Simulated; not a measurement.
Reactions of AlCl$_{2}$GeH$_{3}$ (`[Cl][Al]([Cl])[GeH3]`).

Computed with an electronic-structure code on PBE0-D4/def2-TZVP structures; ΔE is electronic, products minus reactants. CCSD(T)/CBS adds triple-zeta CCSD(T) − MP2 to the extrapolated MP2 energy (def2 sets, frozen cores). This one scheme is used for every species, atoms too. Functionals use def2-TZVPP. No spin–orbit coupling; open shells (•) take unrestricted orbitals. Spin–orbit coupling would lower the free atoms: a little for Al, Cl; clearly for Ge. Bonds to Ge, Se are less sure, by a few kJ/mol each and by 10 to 20 or more in all where they break to atoms, as the def2 sets lack core-valence functions. Scalar relativity is left out up to krypton. One conformer a species, not always the lowest.

```tsv
reaction	LDA (SPW92) (kJ/mol)	CCSD(T)/CBS(def2) (kJ/mol)
`[Cl][Al]([Cl])[GeH3]` + `N=C=O` → `O=C=[N][Al]([Cl])[Cl]` + GeH₄	-85	-103
`[Cl][Al]([Cl])[GeH3]` + `O[SiH3]` → `[SiH3][O][Al]([Cl])[Cl]` + GeH₄	-103	-123
`[Cl][Al]([Cl])[GeH3]` + `[SiH3][SeH]` → `[SiH3][Se][GeH3]` + `[Cl][AlH][Cl]`	-16	-29
`[Cl][Al]([Cl])[GeH3]` + H–F → `[F][Al]([Cl])[Cl]` + GeH₄	-125	-139
`[Cl][Al]([Cl])[GeH3]` → Al• + 2 Cl• + Ge• + 3 H•	2195	1985
`[Cl][Al]([Cl])[GeH3]` + NH₃ → `[NH2][Al]([Cl])[Cl]` + GeH₄	-54	-60
`[Cl][Al]([Cl])[GeH3]` → `[Cl][Al][Cl]`• + `[GeH3]`•	322	308
```

Largest T1 diagnostic: 0.018, for Al•.

Wall-clock times of runs on species here (2 to 9 atoms): PBE0-D4/def2-TZVPP single point (15 runs), 0.15 to 5 s each on 2 to 4 threads; PBE0-D4/def2-TZVP vibrational analysis (15 runs), 1.2 to 96 s each on 2 to 4 threads, plus one NVIDIA H100 GPU for one of the runs. They ran on various AMD EPYC, Arm Neoverse and Intel Xeon processors (where recorded). Some hosts and some GPUs were shared with other jobs. The program was a development build.
